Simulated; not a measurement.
Reactions of `FC1([SeH])C=N1`.

Computed with an electronic-structure code on PBE0-D4/def2-TZVP structures; ΔE is electronic, products minus reactants. CBS: MP2 limit from def2 TZ/QZ plus the TZ coupled-cluster correction, frozen cores. This one scheme is used for every species. For Se outer-core shells are correlated without core-valence functions, which leaves a few kJ/mol of doubt a bond. Scalar relativity is left out up to krypton. Each species was taken in one conformer, which may not be the lowest.

Task: Order these by ΔE at CCSD(T)/CBS, lowest first. (Best estimate.)
A. `FC1([SeH])C=N1` + `C=COC` → `CO/C=C\[SeH]` + `FC1C=N1`
B. `FC1([SeH])C=N1` + `NC[SiH3]` → `NC([SiH3])[SeH]` + `FC1C=N1`
C. `FC1([SeH])C=N1` + `[Cl][AlH][Cl]` → `[Cl][Al]([Cl])[SeH]` + `FC1C=N1`

Result: C (-172.3 kJ/mol), B (-10.5 kJ/mol), A (-2.0 kJ/mol).

Largest T1 diagnostic: 0.012, for `C=COC`.

Wall times of runs on species here: PBE0-D4/def2-TZVP vibrational analysis (6 runs), 11 s to 2.3 min each. They ran on 2 to 4 threads of Arm Neoverse V1 or Arm Neoverse V2 (where recorded). Some shared hosts; development build.
